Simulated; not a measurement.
Reaction (ligand exchange at the Al–Cl bond): `[AlH2][Cl]` + `N=CS` → `[AlH2]/[N]=C\S` + HCl

Calculated with an electronic-structure code (gas phase, PBE0-D4/def2-TZVP geometries, no zero-point term in ΔE). CCSD(T)/CBS is the MP2 limit (def2-TZVPP, def2-QZVPP) plus CCSD(T) − MP2 in def2-TZVPP, frozen cores. This one scheme is used for every species. DFT in def2-TZVPP. B3LYP here is the variant with VWN-RPA as its local correlation; programs differ in this. Each species was taken in one conformer, which may not be the lowest.

(1) Is it downhill or uphill in electronic energy at CCSD(T)/CBS, and by how much? (Best estimate.)

(2) What do these levels give: r2SCAN-D4, PBE0-D4, ωB97X-V, ωB97M-V, PBE, r2SCAN, PBE0, B3LYP, CCSD/def2-TZVPP, CCSD(T)/def2-TZVPP, MP2/def2-QZVPP, MP2/CBS(def2)? (An estimate is asked.)

Largest T1 diagnostic among the species: 0.015.

Results:

(1) Computed: Uphill: ΔE = +77.2 kJ/mol.

(2) Computed: r2SCAN-D4 72.4, PBE0-D4 75.1, ωB97X-V 79.5, ωB97M-V 77.9, PBE 71.0, r2SCAN 73.2, PBE0 77.3, B3LYP 71.7, CCSD/def2-TZVPP 76.9, CCSD(T)/def2-TZVPP 74.8, MP2/def2-QZVPP 75.3, MP2/CBS(def2) 76.6 kJ/mol.

From PBE to PBE0 (25 % exact exchange), in def2-TZVPP and without D4, ΔE moves by +6.3 kJ/mol. In def2-TZVPP, CCSD(T) changes the Hartree–Fock value by −12.6 kJ/mol (the triples alone add −2.2 kJ/mol) and MP2 changes it by −13.2 kJ/mol. The D4 term adds −3.6 kJ/mol with B3LYP and −2.2 kJ/mol with PBE0; it sums over pairs of atoms, weighted by their polarisabilities, and B3LYP, whose exchange is more repulsive, gets the larger term.

Wall-clock times of runs on species here (2 to 8 atoms): PBE0-D4/def2-TZVPP single point (4 runs), 0.2 to 3.2 s each on 2 to 4 threads; MP2/def2-QZVPP single point, 18 s on 2 threads. They ran on AMD EPYC 7R13 or Arm Neoverse V1 (where recorded). Some hosts were shared, and the program was a development build.
